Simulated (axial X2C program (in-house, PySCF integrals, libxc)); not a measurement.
Which molecule has these constants?

All values come from calculations with an axial X2C code built on PySCF integrals, spin-free (one-electron X2C) or two-component (2c: spin–orbit coupling with atomic mean-field Coulomb and Gaunt terms, which also bring small scalar terms), in Dyall basis sets with cores contracted in-house; open shells are unrestricted.

A two-component PBE0 calculation in a Dyall 3-zeta basis gave Re = 2.593 Å, ωe = 212.4 cm⁻¹, dipole magnitude 2.61 D, Ω = 0.

**Question.** Which molecule is it?
A. GaI
B. GaCl
C. GaBr
D. GaF
E. GaAt

**Answer.** A. The others have GaBr 2.368 Å and 261.9 cm⁻¹ (Ω = 0); GaAt 2.694 Å and 184.0 cm⁻¹ (Ω = 0); GaCl 2.218 Å and 357.5 cm⁻¹ (Ω = 0); GaF 1.784 Å and 608.9 cm⁻¹ (Ω = 0).

Each entry is the lowest single determinant of a limited PBE0 search at one distance. De goes to single-determinant-based atoms at the same level (for ions the charge split of lowest energy) and is withheld (n/a) where an atom does not fit its ground term or J level. Main or longest-lived isotopes. The functionals have no current term, which raises determinants with orbital currents.

Run times: 5 timed runs behind this (inputs of 2 atoms) needed 2.9 to 9.1 s of wall time each (median 5.1 s), on one thread of various Arm Neoverse and Intel Xeon processors. The hosts were shared with other jobs.
